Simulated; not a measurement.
All-electron atom: Ba II in [Xe] 5d1 (not the ground configuration). All-electron calculation, scalar-relativistic Kohn-Sham, PBEsol, spin-polarised, spherical densities, finite nucleus; open shells are filled with parallel spins first (spin-orbit coupling, left out, can overturn this in heavy ions); Fermi nuclear charge, rms radius 4.8378 fm. Program: a radial shooting solver on a logarithmic mesh with Libxc functionals.

Unscreened Slater integrals over Kohn-Sham orbitals (cm^-1). They are taken over the spin-up orbitals. Empty in this configuration: 6s.

integral    value
F0(5d,5d)   61983
F2(5d,5d)   31531
F4(5d,5d)   20516
F0(5d,5p)   74678
F2(5d,5p)   33409
G1(5d,5p)   37029
G3(5d,5p)   22678
F0(5d,5s)   77185
G2(5d,5s)   21652
F0(5d,4d)   82574
F2(5d,4d)   13560
F4(5d,4d)  5287.6
G0(5d,4d)  2778.5
G2(5d,4d)  3289.5
G4(5d,4d)  2686.8
F0(5d,6s)   50443
G2(5d,6s)   17282
F0(5p,5p)  102200
F2(5p,5p)   54922
F0(5p,5s)  109820
G1(5p,5s)   72994
F0(5p,4d)  128180
F2(5p,4d)   35873
G1(5p,4d)   10367
G3(5p,4d)  9944.7
F0(5p,6s)   55600
G1(5p,6s)  4671.0
F0(5s,5s)  119940
F0(5s,4d)  146810
G2(5s,4d)   16641
F0(5s,6s)   56594
G0(5s,6s)  2524.3
F0(4d,4d)  247060
F2(4d,4d)  125630
F4(4d,4d)   83839
F0(4d,6s)   59499
G2(4d,6s)  1655.6
F0(6s,6s)   44899

Derived for the open shells (J is the average intra-shell exchange parameter used in DFT+U). 5d: Racah B = F2/49 - 5 F4/441 = 410.9 cm^-1, C = 35 F4/441 = 1628 cm^-1, C/B = 3.96, F4/F2 = 0.651, J = (F2 + F4)/14 = 3718 cm^-1.

The run behind this took 0.3 s of wall time on one thread (processor not recorded).
